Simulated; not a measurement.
Input (CCSD(T)/def2-SVPD):

Input:
```yaml
crystal:
  periodic: [false, false, false]
  atoms:
    - {symbol: S, position_ang: [-0.04999147, -0.01908382, -0.41466625]}
    - {symbol: C, position_ang: [-0.07168400, -0.01278042, 1.22690343]}
    - {symbol: H, position_ang: [1.22996749, 0.38202373, -0.72676059]}
basis:
  gaussian:
    orbitals: def2-SVPD
total_charge: -1
magnetization: {spin_polarized: true, initial_magnetization: 2}
correlation: {method: ccsd_t, electrons: outside_noble_gas}
```

Output:

```
Functional definition: HF
integrals: 0.04 GiB planned
528 factors; integrals over basis functions are off by at most 1.1e-3 eV
mean field: 0.12 GiB planned
mean field evaluation 1: about -11853.3171 eV, gradient 1.5e1 eV
mean field evaluation 2: about -11853.3448 eV, gradient 1.5e1 eV
mean field evaluation 4: about -11855.5177 eV, gradient 2.6e0 eV
mean field evaluation 8: about -11855.6816 eV, gradient 2.1e-1 eV
mean field evaluation 16: about -11855.6831 eV, gradient 4.3e-6 eV
mean field evaluation 32: about -11854.0579 eV, gradient 1.5e-2 eV
mean field evaluation 64: about -11853.9772 eV, gradient 5.4e-1 eV
mean field evaluation 96: about -11853.2423 eV, gradient 4.2e0 eV
mean field evaluation 128: about -11852.6882 eV, gradient 5.4e-1 eV
mean field evaluation 160: about -11852.9031 eV, gradient 3.2e-2 eV
mean field evaluation 192: about -11852.6342 eV, gradient 6.7e-1 eV
mean field evaluation 224: about -11852.6944 eV, gradient 2.1e-4 eV
mean field -11855.68308702 eV, -435.6883173774 hartree, gradient 4.3e-6 eV, S^2 2.045269; 4 other end points of the search recorded, 0 dependent functions left out
determinant -11855.68308702 eV, -435.6883173774 hartree, with singles and doubles -11863.10808876 eV, -435.9611811586 hartree
determinant -11854.05789677 eV, -435.6285927373 hartree, with singles and doubles -11861.63285489 eV, -435.9069673138 hartree
determinant -11852.90323787 eV, -435.5861598054 hartree, with singles and doubles -11860.31319102 eV, -435.8584705608 hartree
determinant -11852.70994938 eV, -435.5790565842 hartree, with singles and doubles -11860.18593722 eV, -435.8537940702 hartree
6 core orbitals not correlated
reference -11855.68308702 eV, -435.6883173774 hartree; 7, 5 occupied and 42, 44 virtual orbitals, 528 factors
second order -6.57763145 eV of doubles, -0.00000000 eV of singles
coupled cluster: 0.15 GiB planned
cycle   1  -7.42577407 eV  change   -7.7e-4 eV  update   1.9e-3
cycle   2  -7.42652618 eV  change   -7.5e-4 eV  update   1.4e-3
cycle   3  -7.42664364 eV  change   -1.2e-4 eV  update   8.3e-4
cycle   4  -7.42673688 eV  change   -9.3e-5 eV  update   3.3e-4
cycle   5  -7.42712292 eV  change   -3.9e-4 eV  update   1.3e-4
cycle   6  -7.42726867 eV  change   -1.5e-4 eV  update   6.4e-5
cycle   7  -7.42718187 eV  change    8.7e-5 eV  update   3.3e-5
cycle   8  -7.42715511 eV  change    2.7e-5 eV  update   1.5e-5
cycle   9  -7.42715728 eV  change   -2.2e-6 eV  update   8.6e-6
perturbative correction -0.29442082 eV, -0.0108197657 hartree
Total energy: -11863.40466513 eV, -435.9720801389 hartree
```

This state (charge -1, triplet) is run at the relaxed geometry of the species with charge 0 and multiplicity 2.
